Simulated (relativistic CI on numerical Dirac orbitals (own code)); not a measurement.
# Cf75+: what numerical and physical settings do to a radial Dirac CI calculation

Reference input:

```
atom Cf  Z=98  charge=75  electrons=23
nucleus A=251  rms_radius_fm=5.8435
hamiltonian dirac-coulomb  breit=on  qed=on  c_scale=1
orbitals kli  potential=per-configuration
slater_scale 1
correlation none
mixing on
grid step=0.0125 r_max=2
scf mixing=0.4 start=green max_iterations=150 tolerance=2e-08 node_fill=0.05
configurations
  [Ar] 3d5
end
```

Computed lowest total energy -26668.27508 Ha, first excitation 2004136.6 cm⁻¹, 8 SCF steps. Runs with settings changed; * marks those that are bad on purpose:

```tsv
Changed	Outcome	Lowest level	ΔE (Ha)	First excitation (cm⁻¹)	SCF steps	Message
start potential bare	converged	3d5 2D_5/2	-9.82e-11	2004136.6	9	
Breit term off	converged	3d5 2D_5/2	-42.1	2042871.3	8	
SCF mixing 0.7, node fill of the KLI weights 0.2	converged	3d5 2D_5/2	-0.0382	2004875.3	8	
configuration list: repeat *	refused				0	a configuration is listed twice
nuclear radius 584.3483 fm *	converged	3d5 2D_5/2	5790	2072172.8	10
```
